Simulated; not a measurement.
Reaction (substitution at a C–Se bond): `CBC[SeH]` + NH₃ → `CBCN` + H₂Se

Isolated molecules relaxed with PBE0-D4/def2-TZVP; ΔE leaves out vibrations. CBS: MP2 limit from def2 TZ/QZ plus the TZ coupled-cluster correction, frozen cores. This one scheme is used for every species. Functionals use def2-TZVPP. For Se outer-core shells are correlated without core-valence functions, which leaves a few kJ/mol of doubt a bond. Scalar relativity is left out up to krypton. Each species was taken in one conformer, which may not be the lowest. Close contacts that the SMILES don't draw, and that count in the energies: Se···B 2.35 Å in `CBC[SeH]`.

Is it downhill or uphill in electronic energy at CCSD(T)/CBS, and by how much? (Best estimate.)

Computed: Uphill: ΔE = +0.71 eV.

What do these levels give: r2SCAN0-D4, CAM-B3LYP-D4, B2PLYP, MP2/def2-SVP, MP2/def2-QZVPP, SCS-MP2/def2-QZVPP? (Estimate.)

Computed: r2SCAN0-D4 0.66, CAM-B3LYP-D4 0.51, B2PLYP 0.63, MP2/def2-SVP 0.57, MP2/def2-QZVPP 0.83, SCS-MP2/def2-QZVPP 0.72 eV.

Largest T1 diagnostic among the species: 0.010.

From BLYP to BHLYP (50 % exact exchange), in def2-TZVPP and without D4, ΔE moves by −0.08 eV. At CCSD(T), def2-SVP lies −0.23 eV from the extrapolated value and def2-TZVPP +0.01 eV.

Wall times of runs on species here (3 to 12 atoms): PBE0-D4/def2-TZVPP single point (4 runs), 0.46 to 3.5 s each; CCSD(T)/def2-TZVPP single point (4 runs), 1.4 s to 8.6 min each. They ran on 2 to 4 threads of various AMD EPYC and Arm Neoverse processors. The hosts were shared with other jobs. The program was a development build.
